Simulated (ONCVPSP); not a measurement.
Mn (Z = 25): ONCV pseudisation with PBE, fully relativistic reference atom.

- Element: manganese
- Generator: ONCVPSP 4.0.1
- Type: optimised norm-conserving Vanderbilt (ONCV)
- Functional: PBE
- Relativity: fully relativistic
- Frozen core: [Ne] 3s2
- Valence charge: 13
- Reference configuration: 3p6 3d5 4s2
- Partial waves: 4s: rc 1.90 bohr, ncon 5, nbas 8, qcut 3 1/bohr, 2 projectors, debl 3.7 Ha; 3p: rc 1.05 bohr, ncon 3, nbas 7, qcut 15.1 1/bohr, 2 projectors, debl 2.7 Ha; 3d: rc 1.65 bohr, ncon 3, nbas 7, qcut 10.2 1/bohr, 2 projectors, debl 2.5 Ha
- Local potential: polynomial inside 0.90 bohr (lpopt 5, dvloc0 0 Ha)
- Core correction: Teter function fitted to the true core (icmod 2), fcfact 0.55

Open shells are filled in proportion to 2j + 1.

All-electron outer shells of the reference configuration (PBE, scalar-relativistic, ld1.x):

```csv
shell,level (eV),outermost node (bohr),outermost maximum (bohr)
3s,-85.88,0.34,0.74
3p,-54.59,0.31,0.75
3d,-6.77,–,0.76
4s,-5.11,1.05,2.51
```

Q: Is a potential produced?

A: No. ONCVPSP 4.0.1 stopped with "optimize: ERROR ps0norm > uunorm, code will stop": the continuity conditions at rc already need more norm inside rc than the all-electron wave has, so norm conservation cannot be met. It happened in the s channel.

The ONCVPSP run behind this lasted 0.28 s of wall time on one thread (processor not recorded).
